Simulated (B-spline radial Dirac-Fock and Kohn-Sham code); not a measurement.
These are calculated numbers from a radial atomic solver; the model is multi-electron Dirac-Fock with separately optimised hole states, Breit and Lamb-shift corrections added in first order. Free atoms and ions in their tabulated ground configurations, energies from the vacuum level.

**Question.** Order these levels by binding energy, lowest first.
A. Pm⁵⁺ 2s
B. La³⁺ 2p1/2
C. No⁵⁺ 3p1/2
D. K⁴⁺ 1s
E. Fr⁶⁺ 3d3/2
F. Eu⁵⁺ 2p3/2

**Answer.** E (3210.4 eV), D (3685.8 eV), B (5930.1 eV), F (7057.1 eV), C (7319.7 eV), A (7512.7 eV).
